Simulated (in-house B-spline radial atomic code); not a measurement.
**Db III (Db2+): [Ne] 3s1 3p6 3d10 4s2 4p6 4d10 4f14 5s2 5p6 5d10 5f14 6s2 6p6 6d2 7s2 (with a hole in an inner shell)**

Method: Dirac-Kohn-Sham B3LYP, spherical fractional occupations, Fermi nucleus of rms radius 5.95995 fm. Calculated with an all-electron radial atomic-structure program (B-spline basis).

Effective charges: Z_r = [3n² - l(l+1)]/(2<r>) from the radius, Z_e = n√(-2ε) from the energy, and Slater's rules. Values are occupation-weighted means over j. An effective charge above Z reflects the relativistic contraction of the inner shells.

```
shell  electrons   ε (eV)  <r> (bohr)     Z_r     Z_e  Slater
   1s          2  -161480     0.01106  135.61  108.94  104.70
   2s          2   -31985     0.04545  132.01   96.97  100.85
   2p          6   -26002     0.04401  113.61   87.43  100.85
   3s          1    -8481      0.1192  113.24   74.90   94.10
   3p          6  -6845.9      0.1252   99.85   67.29   94.10
   3d         10  -5358.1      0.1168   89.90   59.53   84.85
   4s          2  -2373.3      0.2555   93.92   52.83   78.10
   4p          6  -1823.7      0.2781   82.71   46.31   78.10
   4d         10  -1271.6      0.2898   72.46   38.67   66.85
   4f         14  -788.69      0.2765   65.10   30.45   55.45
   5s          2  -593.61      0.5122   73.21   33.03   48.35
   5p          6  -409.95      0.5781   63.14   27.45   48.35
   5d         10  -217.38      0.6658   51.82   19.99   34.85
   6s          2   -111.3       1.096   49.29   17.16   16.35
   6p          6  -64.607       1.353   39.17   13.07   16.35
   5f         14  -53.226      0.8575   36.73    9.89   23.45
   7s          2    -23.1        2.67   27.53    9.12    5.15
   6d          2  -20.913       2.049   24.89    7.44    5.65
```

The least bound orbital is 6d5/2 at -20.25 eV, while the most diffuse is 7s1/2 (<r> = 2.67 bohr against 2.096 bohr): energy order and size order differ. The part-filled 3s shell lies below the filled 7s shell in orbital energy.

Spin-orbit splittings of the orbital energies (j = l + 1/2 above j = l - 1/2 when positive): 2p 7585 eV, 3p 1820 eV, 3d 335.7 eV, 4p 510.7 eV, 4d 88.46 eV, 4f 25.83 eV, 5p 139.2 eV, 5d 20.65 eV, 6p 24.86 eV, 5f 3.757 eV, 6d 1.667 eV.

For the 1s electron the small component carries 17.5 % of the norm, the zero-frequency Breit interaction raises the level by 818.3 eV, self-energy by 616.9 eV, and vacuum polarisation lowers it by 191.2 eV.

Caution: exact exchange at fractional occupations of open shells leaves self-interaction of up to several eV.

Cost: the run behind this took 1.8 s (wall time) on one thread (processor not recorded).
